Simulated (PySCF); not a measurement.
Several species in one continuum solvent.

Level: CAM-B3LYP/def2-SVPD in PySCF, non-relativistic, each on one gas-phase PBE0-D3(BJ)/def2-SVP geometry that isn't relaxed in the solvent. The solvent is an IEF-PCM continuum (cavity from Bondi-type radii × 1.2). Only the electrostatic response of the medium enters.

Question: Order them by E(solvent) − E(gas) in benzene (ε = 2.271), most negative first (kcal/mol).
A. `[CH3:1][CH2:2][AlH2:3]` with C1–C2–Al3–H 2° and -179°
B. `[CH2:1]=[CH:2][CH2:3][SiH2:4][P:5]([SiH3:6])[SiH3:7]` with C1–C2–C3–Si4 -105°, C2–C3–Si4–P5 -174°, C3–Si4–P5–Si6 -74°
C. `[SiH3:1][P:2]([SiH3:3])[SiH2:4][CH:5]1[CH2:6][CH2:7]1` with Si1–P2–Si4–C5 62°, P2–Si4–C5–C6 -158°

Answer: A (-1.8), B (-0.9), C (-0.7).

```tsv
SMILES	charge	ΔE (kcal/mol)	polarisation term (kcal/mol)	HOMO shift (eV)	dipole gas (D)	dipole solvent (D)	atoms	lowest singlet, gas (eV)	lowest singlet, solvent (eV)
C[CH2][AlH2]	0	-1.8	-1.9	+0.12	0.71	0.79	10	4.96	5.05
C=CC[SiH2]P([SiH3])[SiH3]	0	-0.9	-0.9	+0.06	0.46	0.51	20	6.18	6.21
[SiH3]P([SiH3])[SiH2]C1CC1	0	-0.7	-0.7	+0.02	1.31	1.48	20	6.12	6.14
```

The polarisation term is half the interaction of the solute with the induced surface charges. Singlets are vertical TDDFT energies (frozen core, non-equilibrium response), the lowest in each medium.

Timing: 6 timed runs behind this (TDDFT CAM-B3LYP/def2-SVPD; inputs of 10 to 20 atoms) needed 5.1 s to 4.5 min of wall time each (median 60 s), on one thread of Intel Xeon 6975P-C (where recorded). Some hosts were shared with other jobs.
